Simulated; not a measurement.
Ideal-gas functions of `[NH2][Al]([NH2])[OH]` at 400 K and 1 bar, from a frequency run at PBE0-D4/def2-TZVP.

Molar mass 76.04 g/mol, point group Cs (symmetry number 1), electronic degeneracy 1, moments of inertia 79.43, 84.515, 163.945 u Å². Harmonic wavenumbers (cm⁻¹, unscaled): 118, 196, 219, 277, 287, 297, 333, 357, 578, 638, 685, 691, 892, 920, 1563, 1574, 3621, 3626, 3709, 3717, 3987.

Use S(trans) = R[1.5 ln M + 2.5 ln T − 1.1517]; rotational temperatures θ = 24.2544 K / I; S(rot) = R[ln(√π/σ · √(T³/θAθBθC)) + 1.5]; for each mode x = 1.438777 ν̃/T, S = R[x/(eˣ − 1) − ln(1 − e⁻ˣ)] and H = RT x/(eˣ − 1); 1 cm⁻¹ = 0.0119627 kJ/mol; R = 8.31446 J/(mol·K).

Q: By hand: the entropy, in J/(mol·K).

A: Translation 169.0. Rotation: θ = 0.3054, 0.287, 0.1479 K, giving 110.0. Vibration, mode by mode: 15.50, 11.39, 10.51, 8.68, 8.41, 8.15, 7.29, 6.78, 3.58, 3.02, 2.65, 2.60, 1.47, 1.35, 0.20, 0.19, 0.00, 0.00, 0.00, 0.00, 0.00, in all 91.8. Electronic 0.0. Sum 370.8 J/(mol·K).

Q: By hand: H − E and G − E in kJ/mol, counted from the electronic energy.

A: Zero-point energy ½ × 28285 × 0.0119627 = 169.2; thermal vibration 20.6; translation, rotation and pV give 4 RT = 13.3. H − E = 203.1 kJ/mol, and G − E = 203.1 − 400 × 370.8/1000 = 54.8 kJ/mol.

Vibration gives 25 % of the entropy, 15.5 J/(mol·K) of it from the mode under 150 cm⁻¹: soft modes count most, and the harmonic formula is weakest for them. The sum counts one conformer and one mirror image; others add a mixing term.

Wall times of runs on this molecule (9 atoms): PBE0-D4/def2-TZVP relaxation, 29 s; PBE0-D4/def2-TZVP vibrational analysis, 2.7 min. They ran on 2 threads (processor not recorded). The program was a development build.
